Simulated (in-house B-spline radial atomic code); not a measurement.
Orbital energies and mean radii along the 38-electron series, configuration 1s2 2s2 2p6 3s2 3p6 3d10 4s2 4p6 4d3/2(2). The effective charge is n√(-2ε), a non-relativistic measure. Computed with a B-spline radial code for spherical atoms: Dirac-Hartree-Fock, jj configuration that fills j = l - 1/2 first, finite nuclei.

| ion | Z | energy of 3d3/2 (Eh) | mean radius of 3d3/2 (bohr) | energy of 4p1/2 (Eh) | mean radius of 4p1/2 (bohr) | energy of 3p3/2 (Eh) | mean radius of 3p3/2 (bohr) | effective charge of 3d3/2 |
| --- | --- | --- | --- | --- | --- | --- | --- | --- |
| Os38+ | 76 | -136.39 | 0.17062 | -73.522 | 0.38984 | -151.73 | 0.19517 | 49.549 |
| Ir39+ | 77 | -142.13 | 0.16766 | -76.914 | 0.38192 | -157.76 | 0.19196 | 50.58 |
| Pt40+ | 78 | ? | ? | ? | ? | ? | ? | ? |
| Au41+ | 79 | -153.97 | 0.162 | -83.952 | 0.36687 | -170.18 | 0.18584 | 52.644 |
| Hg42+ | 80 | -160.06 | 0.15931 | -87.599 | 0.35971 | -176.57 | 0.18291 | 53.676 |
| Tl43+ | 81 | -166.28 | 0.1567 | -91.334 | 0.35279 | -183.08 | 0.18006 | 54.708 |
| Pb44+ | 82 | ? | ? | ? | ? | ? | ? | ? |
| Bi45+ | 83 | -179.07 | 0.1517 | -99.071 | 0.33958 | -196.47 | 0.17461 | 56.774 |
| Po46+ | 84 | -185.65 | 0.14931 | -103.07 | 0.33327 | -203.35 | 0.172 | 57.808 |
| At47+ | 85 | -192.35 | 0.14699 | -107.17 | 0.32715 | -210.36 | 0.16946 | 58.842 |
| Rn48+ | 86 | -199.17 | 0.14473 | -111.36 | 0.32121 | -217.48 | 0.16698 | 59.876 |
| Fr49+ | 87 | -206.12 | 0.14254 | -115.64 | 0.31543 | -224.73 | 0.16457 | 60.911 |
| Ra50+ | 88 | -213.18 | 0.1404 | -120.02 | 0.30981 | -232.1 | 0.16222 | 61.946 |
| Ac51+ | 89 | ? | ? | ? | ? | ? | ? | ? |
| Th52+ | 90 | -227.69 | 0.1363 | -129.08 | 0.29903 | -247.22 | 0.15771 | 64.018 |

Problem. Fill in the row of Pt40+.

Solution. energy of 3d3/2 (Eh): -147.99; mean radius of 3d3/2 (bohr): 0.16479; energy of 4p1/2 (Eh): -80.39; mean radius of 4p1/2 (bohr): 0.37426; energy of 3p3/2 (Eh): -163.91; mean radius of 3p3/2 (bohr): 0.18885; effective charge of 3d3/2: 51.612.

Problem. Fill in the row of Pb44+.

Solution. energy of 3d3/2 (Eh): -172.61; mean radius of 3d3/2 (bohr): 0.15416; energy of 4p1/2 (Eh): -95.158; mean radius of 4p1/2 (bohr): 0.34608; energy of 3p3/2 (Eh): -189.72; mean radius of 3p3/2 (bohr): 0.1773; effective charge of 3d3/2: 55.741.

Problem. Fill in the row of Ac51+.

Solution. energy of 3d3/2 (Eh): -220.37; mean radius of 3d3/2 (bohr): 0.13832; energy of 4p1/2 (Eh): -124.5; mean radius of 4p1/2 (bohr): 0.30435; energy of 3p3/2 (Eh): -239.6; mean radius of 3p3/2 (bohr): 0.15994; effective charge of 3d3/2: 62.982.

Problem. How does the screening of 3d3/2 change?

Solution. Z less the effective charge goes from 26.45 at Z = 76 to 25.98 at Z = 90; as the effective charge is taken from the energy by the non-relativistic formula, relativistic binding enters this too.

Run times: 15 timed runs behind this needed 0.34 to 0.57 s of wall time each (median 0.53 s), on one thread (processor not recorded).
